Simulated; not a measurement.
C6H14N, doublet, at a GFN2-xTB geometry, atoms displaced at random by about 0.08 Å a coordinate; the program with HF/STO-3G, gradient.

Input for the program:
Input:
```yaml
crystal:
  periodic: [false, false, false]
  atoms:
    - {symbol: C, position_ang: [2.07286127, 0.99760855, 0.63982226]}
    - {symbol: C, position_ang: [1.31502027, -0.22674934, 0.34898905]}
    - {symbol: C, position_ang: [2.03434804, -1.13356653, -0.55791894]}
    - {symbol: N, position_ang: [0.01108984, 0.06453065, -0.45949758]}
    - {symbol: C, position_ang: [-1.09248807, 0.22626071, 0.12357060]}
    - {symbol: C, position_ang: [-2.00723229, 1.26634099, -0.18281542]}
    - {symbol: C, position_ang: [-1.95955260, -1.16736965, -0.01830734]}
    - {symbol: H, position_ang: [2.15965250, 1.59349060, -0.24807108]}
    - {symbol: H, position_ang: [1.35543839, 1.63586477, 1.06927556]}
    - {symbol: H, position_ang: [2.77438018, 0.76245996, 1.00707463]}
    - {symbol: H, position_ang: [0.83386321, -0.68909503, 1.29090350]}
    - {symbol: H, position_ang: [1.67406831, -2.31357664, -0.57959125]}
    - {symbol: H, position_ang: [3.07148578, -1.51383699, 0.10085514]}
    - {symbol: H, position_ang: [2.24689419, -0.73659858, -1.57698677]}
    - {symbol: H, position_ang: [-0.91900800, 0.28604365, 1.28757250]}
    - {symbol: H, position_ang: [-2.88948075, 1.47678517, 0.35386026]}
    - {symbol: H, position_ang: [-2.22802839, 1.42889562, -1.44211286]}
    - {symbol: H, position_ang: [-1.39632911, 2.26454418, -0.13407797]}
    - {symbol: H, position_ang: [-1.25023798, -2.07705916, 0.45907487]}
    - {symbol: H, position_ang: [-2.26029469, -1.27990061, -1.07511908]}
    - {symbol: H, position_ang: [-3.10653721, -1.09625097, 0.45909457]}
basis:
  gaussian:
    orbitals: STO-3G
hamiltonian:
  xc: hf
magnetization: {spin_polarized: true, initial_magnetization: 1}
output: {forces: true}
```

The log (banner, timings and long lists left out):

```
Functional definition: HF
698 factors; integrals over basis functions are off by at most 3.6e-5 eV
mean field evaluation 1: about -7777.3087 eV, gradient 2.0e1 eV
mean field evaluation 2: about -7777.8180 eV, gradient 2.0e1 eV
mean field evaluation 4: about -7781.3597 eV, gradient 2.6e0 eV
mean field evaluation 8: about -7781.4749 eV, gradient 6.9e-2 eV
mean field -7781.47131867 eV, -285.9637964905 hartree, gradient 1.7e-5 eV, S^2 0.771558; 0 other end points of the search recorded, 0 dependent functions left out
the calculation of the forces begins
reference -7781.47131867 eV, -285.9637964905 hartree; 29, 28 occupied and 20, 21 virtual orbitals, 698 factors
Total energy: -7781.47131867 eV, -285.9637964905 hartree
Atom 0 at     2.072861     0.997609     0.639822 Å, force   -21.198882     8.387520   -12.011250 eV/Å
Atom 1 at     1.315020    -0.226749     0.348989 Å, force    -7.945354    -1.841109     0.153830 eV/Å
Atom 2 at     2.034348    -1.133567    -0.557919 Å, force     6.386439    -9.901890     2.490114 eV/Å
Atom 3 at     0.011090     0.064531    -0.459498 Å, force    13.859828    -0.256154    -8.475197 eV/Å
Atom 4 at    -1.092488     0.226261     0.123571 Å, force   -10.754855    -5.611384    13.663681 eV/Å
Atom 5 at    -2.007232     1.266341    -0.182815 Å, force     0.731025    10.900186    -9.943330 eV/Å
Atom 6 at    -1.959553    -1.167370    -0.018307 Å, force    -1.467252    -1.745097     2.563834 eV/Å
Atom 7 at     2.159652     1.593491    -0.248071 Å, force     1.497711    -0.670604    -0.990997 eV/Å
Atom 8 at     1.355438     1.635865     1.069276 Å, force     0.058001     0.816936     2.804430 eV/Å
Atom 9 at     2.774380     0.762460     1.007075 Å, force    20.936304    -5.369908    11.556610 eV/Å
Atom 10 at     0.833863    -0.689095     1.290903 Å, force     2.339553     0.444481    -1.434084 eV/Å
Atom 11 at     1.674068    -2.313577    -0.579591 Å, force    -0.258881     5.028280    -0.750841 eV/Å
Atom 12 at     3.071486    -1.513837     0.100855 Å, force    -3.450641     2.817215    -3.521115 eV/Å
Atom 13 at     2.246894    -0.736599    -1.576987 Å, force    -0.091846    -0.407075     1.326978 eV/Å
Atom 14 at    -0.919008     0.286044     1.287573 Å, force    -0.962526     0.047642    -2.191484 eV/Å
Atom 15 at    -2.889481     1.476785     0.353860 Å, force    -1.291515    -0.954966     1.093314 eV/Å
Atom 16 at    -2.228028     1.428896    -1.442113 Å, force     0.276320    -1.887651     5.576476 eV/Å
Atom 17 at    -1.396329     2.264544    -0.134078 Å, force    -1.606756    -2.282285     0.751563 eV/Å
Atom 18 at    -1.250238    -2.077059     0.459075 Å, force    -3.538698     3.319372    -2.271511 eV/Å
Atom 19 at    -2.260295    -1.279901    -1.075119 Å, force     1.358464    -0.613998     0.318507 eV/Å
Atom 20 at    -3.106537    -1.096251     0.459095 Å, force     5.123562    -0.219512    -0.709529 eV/Å
Dipole moment:     0.019497     0.020727     0.236759 e Å
```
